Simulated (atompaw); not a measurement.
# Building the PAW (atompaw) potential for Sb (PBEsol, scalar-relativistic).

atompaw 4.2.0.5 was run on this input:

```
Sb 51
GGA-PBESOL scalarrelativistic loggrid 1500 logderivrange -5 5 251
5 5 4 0 0 0
5 1 2.5
0 0 0
c
c
c
c
v
c
c
c
v
c
v
2
2.35 2.10 2.05 1.55
y
-0.2
n
y
2.35
n
y
-0.8
n
custom rrkj gramschmidtortho sinc
3 0 troulliermartins
2.35
2.10
2.35
2.35
1.80
1.80
PWSCFOUT
UPFDX 0.0125d0 UPFXMIN -7.d0 UPFZMESH 51.d0
END
```

Command:

```bash
atompaw < Sb.input > Sb.log
```

Output (summary file):

```
[... start of the log left out ...]
   Valence                  :     -469.61963025563887

 PAW parameters:
       lmax =            2
         rc =    2.3700343467884282
        irc =         1096
   rc_shape =    2.1162781937085207
    rc_vloc =    2.0616884106424078
    rc_core =    1.5601185632443892
   Vloc: Norm-conserving Troullier-Martins with l= 3;e=   0.0000E+00
   Projector type: RRKJ pseudization + Gram-Schmidt ortho.
   Sinc^2 compensation charge shape zeroed at   2.1163E+00

 Number of basis functions     6
 No.   n  nodes  l      Energy         Cp coeff         Occ
  1    5    4    0   -0.1223580E+01  0.1000000E+01  0.2000000E+01
  2  999    5    0   -0.2000000E+00  0.4735175E-02  0.0000000E+00
  3    5    3    1   -0.6101280E+00  0.1000000E+01  0.2500000E+01
  4  999    4    1    0.2350000E+01  0.3954863E-01  0.0000000E+00
  5    4    1    2   -0.2757257E+01  0.1000000E+01  0.1000000E+02
  6  999    2    2   -0.8000000E+00 -0.5777856E+00  0.0000000E+00

 Eigenvalues of overlap operator (in the basis of projectors):
    1       -2.19859998E+02
    2        2.41951318E-03
    3        1.79225645E-02
    4        9.40702365E-01
    5        3.32836473E+00
    6        1.44348595E+02

The overlap operator has at least one negative eigenvalue!
It might be not positive definite...
Program is stopping.
This probably means that your projectors are too similar
or that your PAW basis is incomplete.
Advice: try to change your input parameters (f.i. : reference energies).
```

The run stopped because the overlap operator built from these waves and projectors is not positive definite.

The run took about 1.2 s on one core of a shared server CPU.
